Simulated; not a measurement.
Computed with an electronic-structure code on PBE0-D4/def2-TZVP structures; ΔE is electronic, products minus reactants. CBS: MP2 limit from def2 TZ/QZ plus the TZ coupled-cluster correction, frozen cores. DFT in def2-TZVPP. B3LYP here is the variant with VWN-RPA as its local correlation; programs differ in this. For Ge outer-core shells are correlated without core-valence functions, which leaves a few kJ/mol of doubt a bond. Scalar relativity is left out up to krypton. One conformer a species, not always the lowest.

Reaction (substitution at a C–N bond): `CNCS[SiH3]` + `O[SiH2][S][GeH3]` → `CO[SiH2][S][GeH3]` + `NCS[SiH3]`

| level | ΔE (kJ/mol) | difference from CCSD(T)/CBS |
| --- | --- | --- |
| PBE-D4 | 44.6 | 3.6 |
| PBE0-D4 | 42.3 | 1.3 |
| ωB97X-V | 36.7 | -4.3 |
| r2SCAN | 44.6 | 3.6 |
| B3LYP | 38.6 | -2.4 |
| SCS-MP2/def2-TZVPP | 39.5 | -1.5 |
| CCSD/def2-TZVPP | 37.9 | -3.1 |
| CCSD(T)/def2-TZVPP | 39.9 | -1.1 |
| MP2/def2-QZVPP | 44.7 | 3.7 |
| MP2/CBS(def2) | 45.3 | 4.3 |
| CCSD(T)/CBS | 41.0 | 0 |

Largest T1 diagnostic among the species: 0.012.

In def2-TZVPP, CCSD(T) changes the Hartree–Fock value by +9.9 kJ/mol (the triples alone add +2.0 kJ/mol) and MP2 changes it by +14.2 kJ/mol.

CCSD(T)/CBS has its own doubt, a few kJ/mol and more with outer-core shells, so smaller differences from it don't rank the levels.

Wall-clock times of runs on species here (10 to 14 atoms): PBE-D4/def2-TZVPP single point (4 runs), 1 to 3.3 s each on 2 to 4 threads, plus one NVIDIA H100 GPU for one of the runs; PBE0-D4/def2-TZVP vibrational analysis, 1.7 min on 4 threads. They ran on various AMD EPYC and Intel Xeon processors. The hosts and some GPUs were shared, and the program was a development build.
